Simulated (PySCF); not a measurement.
Cards and structures have been mixed up. Pair them.

Structures:
1. `CC[SiH]1OCCCO1`
2. `[O+]#[C-]->[Pd](<-[AsH3])(<-[AsH3])<-[C-]#[O+]`
3. `C/C=C\[C@@H](F)C`
4. `Cc1nccs1`
5. `COCCCO`

Card P (geometry PBE0-D3(BJ)/def2-SVP):
- Rotational constants A, B, C: 6.131, 2.000, 1.821 GHz
- Static isotropic polarisability (CAM-B3LYP/def2-SVPD): 64.3 au
- Vertical ionisation energy (ΔSCF CAM-B3LYP/def2-SVPD): 9.61 eV
- Core binding energies (ΔSCF SCAN, pcX-2 on the ionised atom, pcseg-1 elsewhere, spin-free X2C): C1s 290.3, C1s 290.5, C1s 290.8, C1s 291.0, C1s 292.9, F1s 691.8 eV
- Lowest singlet excitation (TDDFT CAM-B3LYP/def2-SVPD): 7.09 eV (175 nm, f = 0.119)
- Point group: C1
- Strongest line among the 10 lowest singlet transitions (TDDFT CAM-B3LYP/def2-SVPD): S2 at 7.28 eV (170 nm, f = 0.363)

Card Q (geometry PBE0-D3(BJ)/def2-SVP):
* Rotational constants A, B, C: 2.789, 1.284, 1.164 GHz
* Static isotropic polarisability (B3LYP/def2-SVPD): 90.0 au
* 13C chemical shifts (computed TMS as zero) by class (GIAO PBE0/pcSseg-1): 66.3 (2 C), 34.7 (1 C), 9.0 (1 C), 6.3 (1 C) ppm
* Vertical ionisation energy (ΔSCF B3LYP/def2-SVPD): 9.47 eV
* HOMO energy (B3LYP/def2-SVPD): -7.52 eV
* Lowest triplet excitation (Tamm–Dancoff) (TDA B3LYP/def2-SVPD): 6.88 eV

Card R (geometry PBE0-D3(BJ)/def2-SVP):
* Rotational constants A, B, C: 10.663, 1.471, 1.378 GHz
* Static isotropic polarisability (CAM-B3LYP/def2-SVPD): 61.5 au
* Point group: C1
* Strongest line among the 6 lowest singlet transitions (TDDFT CAM-B3LYP/def2-SVPD): S2 at 7.20 eV (172 nm, f = 0.036)
* Dipole moment (CAM-B3LYP/def2-SVPD): 2.22 D

Card S (geometry PBE0-D3(BJ)/def2-SVP):
- Rotational constants A, B, C: 0.708, 0.551, 0.497 GHz
- Static isotropic polarisability (CAM-B3LYP/def2-SVPD): 135.8 au
- Lowest singlet excitation (TDDFT CAM-B3LYP/def2-SVPD): 4.24 eV (292 nm, f = 0.040)
- 13C chemical shifts (computed TMS as zero) by class (GIAO B3LYP/pcSseg-1 (def2-TZVP on Pd)): 202.0 (2 C) ppm
- Dipole moment (CAM-B3LYP/def2-SVPD): 3.11 D

Card T (geometry PBE0-D3(BJ)/def2-SVP):
* Rotational constants A, B, C: 5.333, 3.276, 2.056 GHz
* Static isotropic polarisability (CAM-B3LYP/def2-SVPD): 70.0 au
* HOMO energy (CAM-B3LYP/def2-SVPD): -8.27 eV
* Dipole moment (CAM-B3LYP/def2-SVPD): 1.29 D
* Lowest singlet excitation (TDDFT CAM-B3LYP/def2-SVPD): 5.56 eV (223 nm, f = 0.002)
* 13C chemical shifts (computed TMS as zero) by class (GIAO PBE/pcSseg-2): 173.0 (1 C), 148.5 (1 C), 128.3 (1 C), 21.6 (1 C) ppm
* Strongest line among the 10 lowest singlet transitions (TDDFT CAM-B3LYP/def2-SVPD): S2 at 5.59 eV (222 nm, f = 0.110)

Each SMILES stands for a single optimised conformer of the isolated species (atoms past krypton carry core potentials, spin–orbit coupling is left out). Electronic properties by PySCF. NMR classes are plain means over equivalent atoms (diastereotopic ones count apart unless rotation or inversion swaps them), as if these changed places fast.

**Question.** Which card belongs to which structure?

**Answer.** P = 3, Q = 1, R = 5, S = 2, T = 4. What ties each card to its structure:
- 1 (card Q), C5H12O2Si, monoisotopic mass 132.1 u, 8 heavy atoms: 5 C in 4 classes; the least shielded carbon (66.3 ppm) is an sp3 carbon bound to oxygen; an asymmetric top with C = 1.164 GHz; polarisability 90.0 au for 72 electrons.
- 2 (card S), C2H6As2O2Pd, monoisotopic mass 317.8 u, 7 heavy atoms: 2 C in 1 class; an asymmetric top with C = 0.497 GHz, the lowest such constant on the cards; polarisability 135.8 au for 146 electrons; dipole 3.11 D. NMR values of atoms bound to Pd lack the spin–orbit term that these neighbours bring.
- 3 (card P), C5H9F, monoisotopic mass 88.1 u, 6 heavy atoms: core lines of C and F; an asymmetric top with C = 1.821 GHz; polarisability 64.3 au for 48 electrons.
- 4 (card T), C4H5NS, monoisotopic mass 99.0 u, 6 heavy atoms: 4 C in 4 classes; the least shielded carbon (173.0 ppm) is a substituted aromatic carbon; an asymmetric top with C = 2.056 GHz, the highest such constant on the cards; polarisability 70.0 au for 52 electrons; dipole 1.29 D.
- 5 (card R), C4H10O2, monoisotopic mass 90.1 u, 6 heavy atoms: an asymmetric top with C = 1.378 GHz; polarisability 61.5 au for 50 electrons; dipole 2.22 D.

Timing: 14 timed runs behind this (inputs of 11 to 20 atoms) took 26 s to 7.5 min of wall time each (median 64 s), on one thread of various AMD EPYC and Intel Xeon processors (where recorded). For example: B3LYP/pcSseg-1 Pd:def2-TZVP NMR shielding (13 atoms), 26 s; PBE0/pcSseg-1 NMR shielding (20 atoms), 45 s; PBE/pcSseg-2 NMR shielding (11 atoms), 63 s; TDDFT CAM-B3LYP/def2-SVPD (4 runs, 11 to 16 atoms), 61 s to 4.3 min each; PBE0-D3(BJ)/def2-SVP geometry optimisation (5 runs, 11 to 20 atoms), 42 s to 2.8 min each; TDDFT B3LYP/def2-SVPD (20 atoms), 7.5 min. The times give a sense of scale, and aren't a controlled comparison. Some hosts were shared, so the times are rough.
